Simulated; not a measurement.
Values are calculated unless marked as measured or tabulated.
The vanadium ion V4+, 19 electrons, occupied as [Ne] 3s1 3p6 3d1 4d1 (not the ground configuration). Code: a radial shooting solver on a logarithmic mesh with Libxc functionals. Model: non-relativistic Kohn-Sham, r2SCAN, spin-polarised, spherical densities, point nucleus; open shells are filled with parallel spins first; meta-GGA in the generalised Kohn-Sham scheme.

Local quantities along the radius. ELF = 1/(1 + alpha^2) is the electron localisation function; alpha = (tau - tau_W)/tau_unif compares the Pauli kinetic energy density with that of the uniform gas (summed over spins).

```
   r/bohr * ELF (the largest magnitude, 1, reaches the edge; | marks zero)
 0.002501 |                                                      *
 0.003256 |                                                      *
  0.00424 |                                                      *
 0.005521 |                                                      *
 0.007247 |                                                      *
 0.009437 |                                                      *
  0.01229 |                                                      *
    0.016 |                                                      *
    0.021 |                                                      *
  0.02735 |                                                      *
  0.03561 |                                                     *
  0.04637 |                                                    *
  0.06038 |                                             *
  0.07925 |                          *
   0.1032 |              *
   0.1344 |                    *
    0.175 |                                    *
   0.2297 |                                            *
   0.2991 |                                           *
   0.3894 |                       *
   0.5071 |      *
   0.6656 |                         *
   0.8667 |                                          *
    1.128 |                                         *
    1.469 |                    *
    1.929 |*
    2.511 |  *
     3.27 |    *
    4.258 | *
    5.589 *
    7.278 *
```

On this mesh the ELF has minima near r = 0.10, 0.51, 2.2 bohr, which separate the shells, and maxima near 0.26 (0.84), 0.98 (0.80).

Timing: the run behind this needed 0.17 s of wall time on one thread of Arm Neoverse N1. The host was shared with other jobs, which can slow a run.
